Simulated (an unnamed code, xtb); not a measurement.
**Relative energy of two structures of CAlFO2**

We compare I, `O=[C]1[O][Al]1[F]`, a singlet, with II, a singlet given by its coordinates. Both are isolated molecules in the gas phase, relaxed with B3LYP/6-31G*.

I (Å):

```xyz
5

C    -2.4348   -0.1551    1.8633
Al   -0.6684   -0.9519    1.7177
F     0.7485   -1.7447    1.4612
O    -3.3718    0.5072    2.1574
O    -2.2791   -1.1834    0.9821
```

II (Å):

```xyz
5

C    -0.1839   -0.3892    1.1509
Al   -2.2210   -0.8629    1.8285
F    -3.7386   -1.2161    2.3351
O    -0.6805   -1.6174    1.2846
O    -1.1069    0.5089    1.4893
```

Close contacts (Å): C1–Al2 2.20, C1–O4 1.33, C1–O5 1.33, Al2–F3 1.64, Al2–O4 1.80, Al2–O5 1.80.

Task: Which of the two would you expect CCSD(T)/def2-TZVP electronic energies to favour?

Result: Structure II; the calculation gives E(II) − E(I) = −0.236 eV.

Level by level:

```tsv
level	geometry	E(II) − E(I) (eV)	departure from the last row (eV)	job, with rough time for the two
B3LYP/6-31G*	B3LYP/6-31G*	−0.107	+0.129	optimisation, 61 s
HF/def2-TZVP	B3LYP/6-31G*	−0.578	−0.341	part of the CCSD(T) run
MP2/def2-TZVP	B3LYP/6-31G*	−0.086	+0.151	part of the CCSD(T) run
CCSD(T)/def2-TZVP	B3LYP/6-31G*	−0.236		single point, 3 min
```

The levels shown agree on the order. The largest departure from CCSD(T)/def2-TZVP is that of HF/def2-TZVP, 0.341 eV. Levels run at GFN2-xTB geometries aren't shown.

With harmonic frequencies from B3LYP/6-31G* (ideal gas, rigid rotor, one conformer each, 298.15 K, 1 atm): on the last row, ΔE + ΔZPE = −0.254, ΔH = −0.259, ΔG = −0.235 eV.

The T1 diagnostic of structures I and II is large, so the coupled-cluster value is less sure. The correlated steps freeze 9 core orbitals. Programs: unnamed code; the last row on 1 thread of Arm Neoverse V1 on a shared host.

Cost: 12 timed runs behind this (inputs of 5 atoms), on one thread of Arm Neoverse V1. The machines were shared, so the times are rough. The unnamed code was a development build.
